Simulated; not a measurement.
Results of a calculation; reference values are marked as such.
Minus the highest occupied eigenvalue as an estimate of the ionisation energy, Cm20+ to Cm39+. The LB94 potential has the -1/r tail that LDA and GGA lack but no energy functional. Code: a radial shooting solver on a logarithmic mesh with Libxc functionals. Model: scalar-relativistic Kohn-Sham, LB94 model potential, spin-polarised, spherical densities, finite nucleus; open shells are filled with parallel spins first (spin-orbit coupling, left out, can overturn this in heavy ions); Fermi nuclear charge, rms radius 5.8153 fm.

\begin{tabular}{lrrrrrr}
species & configuration & HOMO & -e(HOMO) (eV) & <r> (bohr) & IE, NIST (eV) & kind \\ \hline
Cm20+ & [Xe] 4f14 5d8 & 5d down & 527.12 & 0.741 & 518 & theory \\
Cm21+ & [Xe] 4f14 5d7 & 5d down & 557.71 & 0.733 & 550 & theory \\
Cm22+ & [Xe] 4f14 5d6 & 5d down & 588.84 & 0.726 & 580 & theory \\
Cm23+ & [Xe] 4f14 5d5 & 5d up & 622.92 & 0.721 & 611 & theory \\
Cm24+ & [Xe] 4f14 5d4 & 5d up & 654.74 & 0.714 & 657 & theory \\
Cm25+ & [Xe] 4f14 5d3 & 5d up & 687.00 & 0.708 & 689 & theory \\
Cm26+ & [Xe] 4f14 5d2 & 5d up & 719.72 & 0.701 & 723 & theory \\
Cm27+ & [Xe] 4f14 5d1 & 5d up & 752.93 & 0.694 & 755 & theory \\
Cm28+ & [Xe] 4f14 & 5p & 932.72 & 0.635 & 910 & theory \\
Cm29+ & [Kr] 4d10 4f14 5s2 5p5 & 5p down & 969.29 & 0.630 & 950 & theory \\
Cm30+ & [Kr] 4d10 4f14 5s2 5p4 & 5p down & 1006.4 & 0.625 & 990 & theory \\
Cm31+ & [Kr] 4d10 4f14 5s2 5p3 & 5p up & 1045.3 & 0.622 & 1030 & theory \\
Cm32+ & [Kr] 4d10 4f14 5s2 5p2 & 5p up & 1082.9 & 0.618 & 1140 & theory \\
Cm33+ & [Kr] 4d10 4f14 5s2 5p1 & 5p up & 1121.0 & 0.613 & 1180 & theory \\
Cm34+ & [Kr] 4d10 4f14 5s2 & 5s & 1312.5 & 0.562 & 1300 & theory \\
Cm35+ & [Kr] 4d10 4f14 5s1 & 5s up & 1354.8 & 0.559 & 1340 & theory \\
Cm36+ & [Kr] 4d10 4f14 & 4f & 1587.7 & 0.314 & 1480 & theory \\
Cm37+ & [Kr] 4d10 4f13 & 4f down & 1656.3 & 0.310 & 1560 & theory \\
Cm38+ & [Kr] 4d10 4f12 & 4f down & 1725.9 & 0.307 & 1650 & theory \\
Cm39+ & [Kr] 4d10 4f11 & 4f down & 1796.5 & 0.304 & 1730 & theory \\
\end{tabular}

Reference values: NIST Atomic Spectra Database (exp. = measured, semi-emp. = semi-empirical, theory = theoretical value adopted there). Open shells are spherical and high-spin; term and fine-structure splittings are not resolved. Spin-orbit splitting is averaged out at the scalar-relativistic level.

Time and hardware: 20 timed runs behind this took 0.21 to 0.26 s of wall time each (median 0.24 s), on one thread (processor not recorded).
